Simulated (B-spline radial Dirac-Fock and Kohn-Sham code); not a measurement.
**Auger decay of the 2p3/2 hole in Lr³⁺**

System: the Lr³⁺ ion, configuration [Rn] 5f14, inside a Watson sphere of charge -3 and radius 1.8 Å (a model of the Madelung potential; inside it an electron's potential energy is raised by 24.0 eV).

Input file task.json (cfg lists n, l and occupation; rrms is the nuclear radius in fm):

```json
{"items": [{
  "Z": 103,
  "q": 3,
  "cfg": [[1, 0, 2], [2, 0, 2], [2, 1, 6], [3, 0, 2], [3, 1, 6], [3, 2, 10], [4, 0, 2], [4, 1, 6], [4, 2, 10], [4, 3, 14], [5, 0, 2], [5, 1, 6], [5, 2, 10], [5, 3, 14], [6, 0, 2], [6, 1, 6]],
  "A": 266,
  "rrms": 5.9465,
  "watson": [-3, 1.8],
  "do": ["binding", "quiet", "decay"],
  "holes": ["K", "L1", "L2", "L3", "M1", "M2", "M3", "M4", "M5", "N1", "N2", "N3", "N4", "N5", "N6", "N7"]
}]}
```

Launch: `python xray_run.py task.json out`

Calculated with an atomic code on a B-spline grid, using independent-particle radiative and Coulomb Auger rates from relativistic LDA hole-state orbitals, with Dirac-Fock energies. Kinetic energies are configuration averages from the vacuum level; the two-hole energies are estimated from single-hole states.

```
transition  kinetic energy (eV)  width (meV)  share (%)
   L3-M1M3               8456.8          170        3.2
   L3-M2M3               8894.4          292        5.6
   L3-M1M5               9429.5         76.9        1.5
   L3-M2M5               9874.1         82.8        1.6
   L3-M3M3              10512.8          299        5.7
   L3-M3M4              11196.5          344        6.6
   L3-M3M5              11503.9          407        7.8
   L3-M4M5              12175.0          885       16.9
   L3-M5M5              12479.2          537       10.3
   L3-M3N3              14904.5          131        2.5
   L3-M3N4              15232.1         84.2        1.6
   L3-M3N5              15312.1         98.2        1.9
   L3-M5N3              15893.4         74.2        1.4
   L3-M4N5              16002.1          151        2.9
   L3-M5N4              16221.6          183        3.5
   L3-M5N5              16302.9          212        4.1
```

The listed channels hold 77 % of the non-radiative rate. Summed by principal shells, of 5.23 eV in all: LMM 60.9 %, LMN 28.0 %, LMO 6.2 %, LNN 2.9 %, LNO 1.3 %, LMP 0.4 %.
